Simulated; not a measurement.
The numbers below are computed, except where a source is named.
Es5+, 94 electrons, occupied as [Rn] 5f8 (the NIST ground configuration). Code: a radial shooting solver on a logarithmic mesh with Libxc functionals. Model: Dirac Kohn-Sham, BLYP, spin-unpolarised, spherical densities, point nucleus; open shells are shared between the two j in proportion to 2j + 1.

Radial electron density D(r) = 4 pi r^2 rho(r):

```
   r/bohr * D(r) (the largest magnitude, 194, reaches the edge; | marks zero)
 0.001886 |                   *
 0.002515 |                          *
 0.003355 |                                *
 0.004511 |                                       *
 0.006016 |                                            *
 0.008088 |                                             *
  0.01079 |                                          *
  0.01439 |                                       *
  0.01934 |                                        *
   0.0258 |                                               *
  0.03469 |                                                      *
  0.04627 |                                                    *
  0.06171 |                                             *
  0.08296 |                                                *
   0.1107 |                                                      *
   0.1476 |                                          *
   0.1984 |                                   *
   0.2647 |                                        *
   0.3558 |                           *
   0.4746 |              *
    0.633 |             *
    0.851 |        *
    1.135 |    *
    1.514 |  *
    2.035 |*
    2.715 *
     3.65 *
    4.868 *
```

D(r) has 4 maxima, at r = 0.00759, 0.0376, 0.106, 0.258 bohr, and minima at 0.0162, 0.0663, 0.186 bohr, inside which lie 2.12, 10.79, 30.23 electrons.

Time and hardware: the run behind this took 0.26 s of wall time on one thread (processor not recorded).
